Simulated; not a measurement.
All-electron atom: the radon ion Rn2+ in [Xe] 4f14 5d9.5 6s2 6p4 7s0.5 (fractional occupations, a model configuration).

All-electron calculation, Dirac Kohn-Sham, B86b exchange with PBE correlation, spin-unpolarised, spherical densities, finite nucleus; open shells are shared between the two j in proportion to 2j + 1; Fermi nuclear charge, rms radius 5.6915 fm. Program: a radial shooting solver on a logarithmic mesh with Libxc functionals.

Energy parts (hartree):
| part | energy |
|---|---|
| total | -23611.3249 |
| kinetic | 27970.3187 |
| electron-nucleus | -60072.8022 |
| Hartree | 8916.0360 |
| exchange-correlation | -424.8774 |

Orbitals (lengths in bohr, moments of r in powers of bohr):
orbital,occ.,eigenvalue (hartree),<r^2>
1s1/2,2,-3615.722,0.0003154
2s1/2,2,-658.6030,0.004698
2p1/2,2,-634.0488,0.003277
2p3/2,4,-532.9569,0.004452
3s1/2,2,-162.2167,0.03038
3p1/2,2,-150.9951,0.02747
3p3/2,4,-128.1305,0.03371
3d3/2,4,-109.7851,0.02553
3d5/2,6,-104.9978,0.02721
4s1/2,2,-39.38693,0.1436
4p1/2,2,-34.42447,0.1446
4p3/2,4,-28.67751,0.1741
4d3/2,4,-20.61539,0.1776
4d5/2,6,-19.54446,0.1874
4f5/2,6,-9.02237,0.1935
4f7/2,8,-8.76345,0.1990
5s1/2,2,-8.30320,0.6610
5p1/2,2,-6.49988,0.7370
5p3/2,4,-5.29173,0.8951
5d3/2,3.8,-2.69018,1.249
5d5/2,5.7,-2.52383,1.328
6s1/2,2,-1.59156,3.536
6p1/2,1.33333,-1.12774,4.608
6p3/2,2.66667,-0.95397,5.707
7s1/2,0.5,-0.46595,18.75
6d3/2,0,-0.44615,12.32
6d5/2,0,-0.43224,13.05
7p1/2,0,-0.35497,25.87
7p3/2,0,-0.32282,30.39

The highest occupied level is 7s1/2 at -12.679 eV. The density falls to 0.001 e/bohr^3 at r = 4.36 bohr. Summed over all electrons, <r^2> = 62.91 bohr^2, which gives a Langevin (diamagnetic) susceptibility term of -49.8 x 10^-6 cm^3/mol. The electron density at the nucleus is 3.761e+06 e/bohr^3.

Time and hardware: the calculation behind this needed 0.22 s (wall time) on one thread (processor not recorded).
